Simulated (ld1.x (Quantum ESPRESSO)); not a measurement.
# Logarithmic derivatives: europium (Eu), PAW

- Element: europium (Eu)
- Generator: ld1.x (Quantum ESPRESSO) 7.5
- Type: PAW
- Functional: LDA (PZ)
- Relativity: scalar-relativistic
- Frozen core: [Kr] 4d10
- Valence charge: 17
- Reference configuration: 4f7 5s2 5p6 5d0 6s2 6p0
- Partial waves: 5s (bound): rcut 1.75, rcutus 2.25 bohr; 6s (bound): rcut 1.75, rcutus 2.25 bohr; 5p (bound): rcut 3.20, rcutus 3.45 bohr; 6p (bound, empty): rcut 3.20, rcutus 3.45 bohr; 5d (bound, empty): rcut 2.35, rcutus 2.75 bohr; 5d channel at 0.4 Ry: rcut 2.35, rcutus 2.75 bohr; 4f (bound): rcut 1.10, rcutus 1.35 bohr; 4f channel at 0.4 Ry: rcut 1.10, rcutus 1.35 bohr
- Local potential: all-electron potential smoothed inside 1.60 bohr (lloc = -1)
- Core correction: a·sin(br)/r model core inside 1.25 bohr
- Augmentation charge: PSQ, inside the norm-conserving radii

The phase is arctan(r·u′/u) with u = r·R(r), unwrapped; energies in Ry, scanned from -5 to 5 Ry. A pole is an energy at which the radial function vanishes at the test radius. The pseudo phase is shifted by a multiple of π to meet the all-electron one at the reference energy, and phase errors are pseudo minus all-electron; the curves can meet again beyond the range given. Levels narrower than the energy grid can be missing from the lists of poles. n/a: not evaluated, since a narrow level or a reset projector energy made the automatic matching unsafe.

Q: For each channel, where are the poles, and over which energies does the pseudopotential scatter like the atom?

A:

| channel | radius (bohr) | reference energy (Ry) | poles, all-electron | poles, pseudo | unbroken range about the reference energy with phases within 0.05 rad | phase error 1 Ry above the reference energy (rad) |
| --- | --- | --- | --- | --- | --- | --- |
| s | 3.77 | -0.28 | 0.80 | 0.80 | n/a | n/a |
| p | 3.77 | -0.09 | -1.73, 1.63 | -1.73, -0.82, 0.93 | -0.5 to 0.1 | -0.178 |
| d | 3.77 | -0.13 | 0.21, 3.21 | 0.21, 3.12 | below 4.0 | -0.000 |
| f | 3.77 | -0.21 | -0.20, 2.11 | -0.20, 2.11 | the whole range | -0.000 |

The ghost test of this file was not conclusive. Its overlap operator is not positive definite in a basis up to 400 Ry (lowest eigenvalue p -0.95), so the file is unfit for use: the generalised eigenproblem breaks down once the basis is large enough, and its test numbers describe a broken file.

Phases in the d channel:

| E (Ry) | all-electron | pseudo |
| --- | --- | --- |
| -5.00 | 1.451 | 1.451 |
| -4.48 | 1.444 | 1.444 |
| -3.96 | 1.436 | 1.436 |
| -3.44 | 1.425 | 1.425 |
| -2.92 | 1.413 | 1.413 |
| -2.40 | 1.395 | 1.395 |
| -1.88 | 1.370 | 1.370 |
| -1.36 | 1.330 | 1.330 |
| -0.84 | 1.242 | 1.242 |
| -0.32 | 0.719 | 0.719 |
| 0.20 | -1.566 | -1.566 |
| 0.72 | -1.827 | -1.827 |
| 1.24 | -2.353 | -2.357 |
| 1.76 | -4.171 | -4.182 |
| 2.28 | -4.546 | -4.553 |
| 2.80 | -4.659 | -4.668 |
| 3.32 | -4.725 | -4.739 |
| 3.84 | -4.781 | -4.813 |
| 4.36 | -4.852 | -4.970 |
| 4.88 | -5.004 | -6.725 |

Time and hardware: the run behind this needed 1.7 s on one thread (processor not recorded).
